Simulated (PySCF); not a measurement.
Ligands exchanged one at a time, Ge F-OCH3. All species are isolated molecules in the gas phase. One relaxed conformer stands for each flexible species; it need not be the lowest. Strings in code marks are SMILES.

The LUMO from two functionals at the same geometries (B3LYP-D3(BJ)/def2-SVP), both in PySCF: PBE-D3(BJ)/def2-TZVP and B3LYP-D3(BJ)/def2-TZVP. B3LYP has the VWN-RPA correlation part, as in Gaussian. 

```tsv
species	PBE-D3(BJ)/def2-TZVP (eV)
1 of 4 F replaced by OCH3	-2.37
2 of 4 F replaced by OCH3 (`C[O][Ge]([F])([F])[O]C` (C–O–Ge–F torsion 170°, F–Ge–O–C torsion 67°))	-1.77
3 of 4 F replaced by OCH3 (`C[O][Ge]([F])([O]C)[O]C`)	-1.27
4 of 4 F replaced by OCH3 (`[O]([Ge]([O]C)([O]C)[O]C)C`)	-0.92
```

What does B3LYP-D3(BJ)/def2-TZVP give for each?


- 1 of 4 F replaced by OCH3: -1.63
- 2 of 4 F replaced by OCH3 (`C[O][Ge]([F])([F])[O]C` (C–O–Ge–F torsion 170°, F–Ge–O–C torsion 67°)): -1.02
- 3 of 4 F replaced by OCH3 (`C[O][Ge]([F])([O]C)[O]C`): -0.50
- 4 of 4 F replaced by OCH3 (`[O]([Ge]([O]C)([O]C)[O]C)C`): -0.15
Over these rows, drawn at random from the members with no instability flagged (it was tested for open shells, ions and some series alone), PBE minus B3LYP-D3(BJ): mean -0.76 eV, from -0.77 eV to -0.74 eV.
